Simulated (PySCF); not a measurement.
## A survey of $^{19}$F NMR shifts

[PySCF 2.14: GIAO PBE0/pcSseg-1 shieldings; coordinates at the PBE0-D3(BJ)/def2-SVP level; single conformer; no solvent; no relativistic terms; one averaged value for each set of equivalent atoms]

Shieldings were converted by a linear fit to measured shifts: $^{19}$F (scatter 6.9 ppm rms, 7.7 ppm with the 5 outliers that the fit left out vs CFCl3, solution or neat liquid, with a term for F on sp3 carbon). Occasional misses reach two or three times the rms, and more in compound classes unlike the fitted ones.

**Question.** Give the $^{19}$F shifts of `FC(F)(F)OC([SiH3])[SiH3]`, `O[SiH2][C@@H]([SiH3])C(F)(F)F`.

**Answer.** 
| compound | environment | δ (ppm) |
| --- | --- | --- |
| FC(F)(F)OC([SiH3])[SiH3] | fluorine of an OCF3 group (×3) | -64.2 |
| O[SiH2][C@@H]([SiH3])C(F)(F)F | fluorine of a CF3 group (×3) | -53.3 |

**Question.** Order these by $^{19}$F shift, lowest first.
A. C[Si@@H](O[SiH3])C(F)(F)F
B. FC(F)(F)C[SiH2]O[SiH3]
C. C=C(/C=C\F)CB(O)O

**Answer.** C (-128.7 ppm, vinylic fluorine), A (-69.0 ppm, fluorine of a CF3 group), B (-56.4 ppm, fluorine of a CF3 group).

Time and hardware: 5 timed runs behind this (PBE0/pcSseg-1 NMR shielding; inputs of 15 to 17 atoms) took 19 to 62 s of wall time each (median 29 s), on one thread of various Arm Neoverse processors. The hosts were shared with other jobs, which can slow a run.
